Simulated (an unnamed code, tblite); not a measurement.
Spin states of trans-PtI2(PMe2H)2 (C₄H₁₄I₂P₂Pt), formally d⁸, each relaxed with r2SCAN-D4/def2-SVP in the unnamed code. Electronic energies in the gas phase.

In the def2 sets I, Pt take a core potential; there is no spin–orbit coupling. The xTB rows come from tblite. Correlated methods freeze 22 core orbitals; core or outer-core shells of Pt, I are correlated, in sets that lack core-valence functions. The rows differ in basis, and correlated rows in double-zeta sets carry the largest basis error. The name describes the singlet; other states may take another shape.

Singlet geometry:

```xyz
23

Pt   -0.0224    0.0231    0.0127
I     0.8538   -0.6676    2.4267
P     1.5921    1.6771   -0.0729
C     1.4753    2.9644    1.2193
C     3.3207    1.0863   -0.0161
H     1.5682    2.4414   -1.2692
H     0.4874    3.4442    1.1584
H     2.2631    3.7231    1.0940
H     1.5683    2.4794    2.2026
H     3.4702    0.5402    0.9275
H     3.4896    0.3923   -0.8525
H     4.0284    1.9268   -0.0844
I    -0.8780    0.6935   -2.4137
P    -1.6260   -1.6421    0.0927
C    -3.3630   -1.1011   -0.0838
C    -1.4062   -2.9778   -1.1352
H    -1.6515   -2.3539    1.3208
H    -3.5934   -0.3703    0.7052
H    -4.0516   -1.9568   -0.0076
H    -3.4766   -0.6076   -1.0606
H    -1.4487   -2.5338   -2.1412
H    -0.4146   -3.4327   -0.9948
H    -2.1851   -3.7484   -1.0278
```

Triplet geometry (C2 within 0.1 Å):

```xyz
23

Pt    0.1825   -0.0433   -0.0676
I    -2.1783   -0.2251   -1.5319
P     0.6004    2.1015   -0.8763
C     0.9047    2.2065   -2.6782
C    -0.7018    3.3391   -0.5488
H     1.7562    2.7272   -0.3333
H     1.7774    1.5918   -2.9428
H     1.0737    3.2464   -2.9972
H     0.0220    1.7969   -3.1931
H    -1.6335    2.9830   -1.0147
H    -0.8611    3.4036    0.5378
H    -0.4270    4.3253   -0.9519
I    -0.4544    0.8450    2.4931
P     0.1142   -2.2699    0.6151
C     1.3885   -2.7472    1.8395
C    -1.4654   -2.8278    1.3419
H     0.3196   -3.2170   -0.4258
H     2.3897   -2.5740    1.4188
H     1.2882   -3.8034    2.1330
H     1.2659   -2.1011    2.7226
H    -1.6719   -2.2040    2.2253
H    -2.2679   -2.6640    0.6075
H    -1.4217   -3.8896    1.6269
```

Only these spin states were relaxed.

Second-order perturbation terms are unreliable where d shells bring near-degenerate states, and here MP2/def2-SVP lies more than 0.4 eV from the median of the functionals without such a term.

```
                level  triplet − singlet (kJ/mol)  lowest of these                                   remarks
             GFN1-xTB                       215.9          singlet                                         –
             GFN2-xTB                       148.3          singlet                                         –
          HF/def2-SVP                       137.4          singlet  test for broken spin undecided (singlet)
LDA (SPW92)/def2-TZVP                       187.8          singlet                                         –
     PBE-D4/def2-TZVP                       165.9          singlet                                         –
  r2SCAN-D4/def2-TZVP                       161.9          singlet                                         –
    PBE0-D4/def2-TZVP                       176.7          singlet                                         –
         MP2/def2-SVP                       237.6          singlet  test for broken spin undecided (singlet)
```

| state | donor atoms | mean metal–ligand distance (Å) | range (Å) | Mulliken spin on the metal (PBE0) |
| --- | --- | --- | --- | --- |
| singlet | 4 | 2.486 | 2.31–2.66 | 0 |
| triplet | 4 | 2.557 | 2.33–2.78 | 0.98 |

⟨S²⟩ at PBE0-D4/def2-TZVP: singlet 0.00 (pure 0.00), triplet 2.01 (pure 2.00).

Change of the triplet − singlet gap on mixing in exact exchange, in kJ/mol: PBE to PBE0 (25 % exact exchange) 10.8.

The xTB methods have no spin-polarisation term.

Run times (inputs of 23 atoms; wall time) on Intel Xeon at 2.7 GHz, for example: PBE-D4/def2-TZVP single point in the unnamed code (2 runs), 9 to 11 s each on 6 threads; MP2/def2-SVP single point in the unnamed code (2 runs), 8 to 19 s each on 6 threads; r2SCAN-D4/def2-TZVP single point in the unnamed code (2 runs), 18 to 21 s each on 6 threads; PBE0-D4/def2-TZVP single point in the unnamed code (2 runs), 18 to 33 s each on 6 threads; r2SCAN-D4/def2-SVP relaxation in the unnamed code (2 runs), 28 s to 3.2 min each on 6 threads. The times give a sense of scale, and aren't a controlled comparison. The hosts were shared, so the times are rough. The unnamed code was a development build.
